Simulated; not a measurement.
Results of a calculation; reference values are marked as such.
All-electron atom: U2+ in [Rn] 5f4 (the NIST ground configuration). Code: a radial shooting solver on a logarithmic mesh with Libxc functionals. Model: non-relativistic Kohn-Sham, TPSS, spin-polarised, spherical densities, point nucleus; open shells are filled with parallel spins first (spin-orbit coupling, left out, can overturn this in heavy ions); meta-GGA in the generalised Kohn-Sham scheme; relativity is left out, which matters for an element this heavy.

Unscreened Slater integrals over Kohn-Sham orbitals (cm^-1). They are taken over the spin-up orbitals.

integral    value
F0(5f,5f)  148920
F2(5f,5f)   73394
F4(5f,5f)   47578
F6(5f,5f)   34791
F0(5f,6p)  116800
F2(5f,6p)   50915
G2(5f,6p)   32891
G4(5f,6p)   24371
F0(5f,6s)  126490
G3(5f,6s)   34405
F0(5f,5d)  175890
F2(5f,5d)   82785
F4(5f,5d)   53083
G1(5f,5d)   98035
G3(5f,5d)   60459
G5(5f,5d)   43074
F0(6p,6p)  103170
F2(6p,6p)   56724
F0(6p,6s)  108730
G1(6p,6s)   74765
F0(6p,5d)  126730
F2(6p,5d)   39585
G1(6p,5d)   10335
G3(6p,5d)   10237
F0(6s,6s)  115610
F0(6s,5d)  139490
G2(6s,5d)   15214
F0(5d,5d)  223120
F2(5d,5d)  118640
F4(5d,5d)   80882

Derived for the open shells (J is the average intra-shell exchange parameter used in DFT+U). 5f: F4/F2 = 0.648, F6/F2 = 0.474, J = (286 F2 + 195 F4 + 250 F6)/6435 = 6055 cm^-1.

Run time: the run behind this took 0.26 s (wall time) on one thread (processor not recorded).
